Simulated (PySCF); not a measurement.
C₆H₁₀, SMILES C=C/C=C/CC. Heavy atoms are numbered as in [CH2:1]=[CH:2]/[CH:3]=[CH:4]/[CH2:5][CH3:6]. Hydrogens are named by the atom that carries them.

The structure is a stationary point at PBE0-D3(BJ)/def2-SVP. One conformer was computed; it need not be the lowest.

The numbers are results of PySCF with PBE/def2-TZVP, not measurements.

ESP charges are fitted to the potential on shells at 1.4 to 2.0 van der Waals radii. Atomic charges (e), one atom of each kind:

| atom | meta-Löwdin | Löwdin | IAO | ESP fit | Mulliken |
|---|---|---|---|---|---|
| C1 (CH2) | -0.27 | -0.21 | -0.33 | -0.53 | -0.27 |
| C2 (CH) | -0.10 | -0.20 | -0.13 | 0.02 | -0.07 |
| C3 (CH) | -0.13 | -0.17 | -0.16 | -0.19 | ___ |
| C4 (CH) | -0.10 | -0.16 | -0.13 | -0.30 | ___ |
| C5 (CH2) | -0.20 | -0.29 | -0.26 | 0.27 | ___ |
| C6 (CH3) | -0.34 | -0.31 | -0.42 | -0.35 | -0.36 |
| H on C1 | 0.12 | 0.12 | 0.14 | 0.20 | ___ |
| H on C2 | 0.11 | 0.15 | 0.14 | 0.12 | 0.09 |
| H on C3 | 0.11 | 0.15 | 0.14 | 0.17 | 0.08 |
| H on C4 | 0.11 | 0.14 | 0.13 | 0.15 | 0.09 |
| H on C5 | 0.12 | 0.15 | 0.15 | -0.01 | ___ |
| H on C6 | 0.12 | 0.12 | 0.14 | 0.07 | ___ |

**Question.** Complete the blanks. (An estimate is asked for; the answer gives what the named calculation found.)

**Answer.** 
- C3 (CH), Mulliken: -0.09
- C4 (CH), Mulliken: -0.11
- C5 (CH2), Mulliken: -0.14
- H on C1, Mulliken: 0.11
- H on C5, Mulliken: 0.10
- H on C6, Mulliken: 0.12

Computed Mayer and Wiberg (Löwdin basis) orders of the bonds:
```
bond   Mayer  Wiberg
-----  -----  ------
C1–C2   1.84    2.09
C2–C3   1.10    1.34
C3–C4   1.80    1.93
C4–C5   1.01    1.25
C5–C6   0.99    1.29
```
